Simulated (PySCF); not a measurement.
## NaAt⁻: frontier orbitals

CAM-B3LYP at R = 3.057 Å; PySCF, scalar-relativistic core potentials, basis sets Na aug-cc-pVDZ, At aug-cc-pVDZ-PP with ECP60. State: ²Σ⁺ (doublet), unpaired electrons σ ↑. Only the outer orbitals are listed, counted within each symmetry, core potentials removing the inner ones.

```tsv
spin	orbital	occ.	ε (eV)	on Na (%)	main shells (%)
α	3π	1	-29.63	100	100 Na p
α	3π	1	-29.63	100	100 Na p
α	6σ	1	-29.59	100	100 Na p
α	7σ	1	-16.89	0	100 At s
α	8σ	1	-3.89	11	89 At p
α	4π	1	-3.40	1	99 At p
α	4π	1	-3.40	1	99 At p
α	9σ	1	-0.49	97	75 Na s, 22 Na p
α	5π	0	1.93	102	102 Na p
α	5π	0	1.93	102	102 Na p
α	10σ	0	1.94	93	96 Na p, 10 At s
β	3π	1	-29.60	100	100 Na p
β	3π	1	-29.60	100	100 Na p
β	6σ	1	-29.55	100	100 Na p
β	7σ	1	-16.86	0	100 At s
β	8σ	1	-3.79	10	90 At p
β	4π	1	-3.39	1	99 At p
β	4π	1	-3.39	1	99 At p
β	9σ	0	1.80	106	61 Na p, 46 Na s
β	5π	0	1.88	102	102 Na p
β	5π	0	1.88	102	102 Na p
```

Question: Which are the highest filled and the lowest empty level, where do they sit, and how wide is the gap?

Answer: Highest filled α 9σ at -0.49 eV (in %: 75 Na s, 22 Na p); lowest empty β 9σ at 1.80 eV (in %: 61 Na p, 46 Na s); the gap at CAM-B3LYP is 2.29 eV. An empty level above zero is unbound, and its energy depends on the basis.

```json
{"bond order (Mayer)": "0.39", "⟨S²⟩": "0.750", "charge on Na (Mulliken, basis-dependent)": "-0.24", "charge on Na (Löwdin, basis-dependent)": "-0.42", "dipole moment (positive dipole points towards At; it is taken about the centre of mass and depends on that origin)": "7.10 D", "polarisability along the bond": "403.4 bohr³", "polarisability across the bond": "412.6 bohr³"}
```

Shares are Mulliken populations and can fall outside 0 to 100 %.

Spin–orbit coupling is left out. The state is the lowest determinant that a PBE0 search found; another state may lie lower at other levels.
